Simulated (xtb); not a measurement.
xtb input (GFN2-xTB):

```bash
xtb mol.xyz --gfn 2 --sp --chrg -1 --uhf 0
```
mol.xyz:
```
8

C     -2.41258030    -0.01888964    -0.05731211
C     -0.93801091     0.30083308    -0.04676144
C     -0.05226916    -0.70089223     0.05439762
Cl     1.73554293     0.08710432     0.03538939
H     -2.90761299     0.31745366    -0.98009618
H     -2.95041684     0.45692304     0.77578377
H     -2.55399749    -1.09976569     0.02509439
H     -0.67504020     1.35830825    -0.12434605
```

Output:

```
-----------------------------------------------------------
     |                   =====================                   |
     |                           x T B                           |
     |                   =====================                   |
     |                         S. Grimme                         |
     |          Mulliken Center for Theoretical Chemistry        |
     |                    University of Bonn                     |
      -----------------------------------------------------------

   xtb is free software: you can redistribute it and/or modify it under
   the terms of the GNU Lesser General Public License as published by
   the Free Software Foundation, either version 3 of the License, or
   (at your option) any later version.

   xtb is distributed in the hope that it will be useful,
   but WITHOUT ANY WARRANTY; without even the implied warranty of
   MERCHANTABILITY or FITNESS FOR A PARTICULAR PURPOSE.  See the
   GNU Lesser General Public License for more details.

   Cite this work as:
   * C. Bannwarth, E. Caldeweyher, S. Ehlert, A. Hansen, P. Pracht,
     J. Seibert, S. Spicher, S. Grimme, WIREs Comput. Mol. Sci., 2020, 11,
     e01493. DOI: 10.1002/wcms.1493

   for GFN2-xTB:
   * C. Bannwarth, S. Ehlert and S. Grimme., J. Chem. Theory Comput., 2019,
     15, 1652-1671. DOI: 10.1021/acs.jctc.8b01176
   for GFN1-xTB:
   * S. Grimme, C. Bannwarth, P. Shushkov, J. Chem. Theory Comput., 2017,
     13, 1989-2009. DOI: 10.1021/acs.jctc.7b00118
   for GFN0-xTB:
   * P. Pracht, E. Caldeweyher, S. Ehlert, S. Grimme, ChemRxiv, 2019, preprint.
     DOI: 10.26434/chemrxiv.8326202.v1
   for GFN-FF:
   * S. Spicher and S. Grimme, Angew. Chem. Int. Ed., 2020, 59, 15665-15673.
     DOI: 10.1002/anie.202004239

   for ALPB and GBSA implicit solvation:
   * S. Ehlert, M. Stahn, S. Spicher, S. Grimme, J. Chem. Theory Comput.,
     2021, 17, 4250-4261. DOI: 10.1021/acs.jctc.1c00471

   for ddCOSMO and CPCM-X implicit solvation:
   * M. Stahn, S. Ehlert, S. Grimme, J. Phys. Chem. A,
     2023, XX, XXXX-XXXX. DOI: 10.1021/acs.jpca.3c04382

   for DFT-D4:
   * E. Caldeweyher, C. Bannwarth and S. Grimme, J. Chem. Phys., 2017,
     147, 034112. DOI: 10.1063/1.4993215
   * E. Caldeweyher, S. Ehlert, A. Hansen, H. Neugebauer, S. Spicher,
     C. Bannwarth and S. Grimme, J. Chem. Phys., 2019, 150, 154122.
     DOI: 10.1063/1.5090222
   * E. Caldeweyher, J.-M. Mewes, S. Ehlert and S. Grimme, Phys. Chem. Chem. Phys.
     2020, 22, 8499-8512. DOI: 10.1039/D0CP00502A

   for sTDA-xTB:
   * S. Grimme and C. Bannwarth, J. Chem. Phys., 2016, 145, 054103.
     DOI: 10.1063/1.4959605

   in the mass-spec context:
   * V. Asgeirsson, C. Bauer and S. Grimme, Chem. Sci., 2017, 8, 4879.
[...]
 molecular gradient             ...        0 min,  0.002 sec ( 22.648%)
 printout                       ...        0 min,  0.000 sec (  2.472%)

         :::::::::::::::::::::::::::::::::::::::::::::::::::::
         ::                     SUMMARY                     ::
         :::::::::::::::::::::::::::::::::::::::::::::::::::::
         :: total energy             -13.121961292807 Eh    ::
         :: gradient norm              0.017687890564 Eh/a0 ::
         :: HOMO-LUMO gap              4.459943727147 eV    ::
         ::.................................................::
         :: SCC energy               -13.248720259834 Eh    ::
         :: -> isotropic ES            0.119393510858 Eh    ::
         :: -> anisotropic ES          0.000984331725 Eh    ::
         :: -> anisotropic XC          0.003916889499 Eh    ::
         :: -> dispersion             -0.004568666429 Eh    ::
         :: repulsion energy           0.126758967028 Eh    ::
         :: add. restraining           0.000000000000 Eh    ::
         :: total charge              -1.000000000000 e     ::
         :::::::::::::::::::::::::::::::::::::::::::::::::::::

           -------------------------------------------------
          |                Property Printout                |
           -------------------------------------------------

    * Orbital Energies and Occupations

         #    Occupation            Energy/Eh            Energy/eV
      -------------------------------------------------------------
         1        2.0000           -0.8322302             -22.6461
         2        2.0000           -0.4331019             -11.7853
         3        2.0000           -0.3827764             -10.4159
         4        2.0000           -0.3336087              -9.0780
         5        2.0000           -0.3239277              -8.8145
         6        2.0000           -0.3091479              -8.4123
         7        2.0000           -0.2722977              -7.4096
         8        2.0000           -0.2307270              -6.2784
         9        2.0000           -0.2105720              -5.7300
        10        2.0000           -0.2011274              -5.4730
        11        2.0000           -0.1589991              -4.3266
Note: The following floating-point exceptions are signalling: IEEE_UNDERFLOW_FLAG IEEE_DENORMAL
normal termination of xtb
        12        2.0000           -0.1346573              -3.6642 (HOMO)
        13                          0.0292426               0.7957 (LUMO)
        14                          0.0415510               1.1307
        15                          0.2669195               7.2632
        16                          0.2671588               7.2698
        17                          0.2677966               7.2871
        18                          0.2728328               7.4242
        19                          0.2984612               8.1215
        20                          0.3207903               8.7291
        21                          0.3327279               9.0540
        22                          0.3529326               9.6038
        23                          0.3603235               9.8049
       ...                                ...                  ...
        25                          0.7744654              21.0743
      -------------------------------------------------------------
                  HL-Gap            0.1638999 Eh            4.4599 eV
             Fermi-level           -0.0527074 Eh           -1.4342 eV

     #   Z          covCN         q      C6AA      α(0)
     1   6 C        3.754    -0.065    21.807     6.659
     2   6 C        2.924    -0.061    29.516     8.910
     3   6 C        1.840    -0.235    38.165     9.980
     4  17 Cl       0.895    -0.522   116.513    16.513
     5   1 H        0.923    -0.025     3.531     2.939
     6   1 H        0.923    -0.025     3.531     2.939
     7   1 H        0.924    -0.001     3.080     2.744
     8   1 H        0.924    -0.066     4.499     3.317

 Mol. C6AA /au·bohr⁶  :       1202.846382
 Mol. C8AA /au·bohr⁸  :      33740.462554
 Mol. α(0) /au        :         54.000673

Wiberg/Mayer (AO) data.
largest (>0.10) Wiberg bond orders for each atom

 ---------------------------------------------------------------------------
     #   Z sym  total        # sym  WBO       # sym  WBO       # sym  WBO
 ---------------------------------------------------------------------------
     1   6 C    3.984 --     2 C    1.003     7 H    0.988     6 H    0.979
                             5 H    0.979
     2   6 C    3.934 --     3 C    1.958     1 C    1.003     8 H    0.953
     3   6 C    2.756 --     2 C    1.958     4 Cl   0.722
     4  17 Cl   0.773 --     3 C    0.722
     5   1 H    0.999 --     1 C    0.979
     6   1 H    0.999 --     1 C    0.979
     7   1 H    1.000 --     1 C    0.988
     8   1 H    0.996 --     2 C    0.953
 ---------------------------------------------------------------------------

Topologies differ in total number of bonds
Writing topology from bond orders to xtbtopo.mol

molecular dipole:
                 x           y           z       tot (Debye)
 q only:       -0.915      -0.009      -0.022
   full:       -1.386       0.546      -0.077       3.791
molecular quadrupole (traceless):
                xx          xy          yy          xz          yz          zz
 q only:       -8.296       0.216       3.575      -0.335       0.098       4.721
  q+dip:       -8.117      -0.965       3.368      -0.237       0.087       4.749
   full:       -7.654      -0.141       2.427      -0.303       0.221       5.227

           -------------------------------------------------
          | TOTAL ENERGY              -13.121961292807 Eh   |
          | GRADIENT NORM               0.017687890564 Eh/α |
          | HOMO-LUMO GAP               4.459943727147 eV   |
           -------------------------------------------------

------------------------------------------------------------------------
------------------------------------------------------------------------
 total:
 SCF:
```
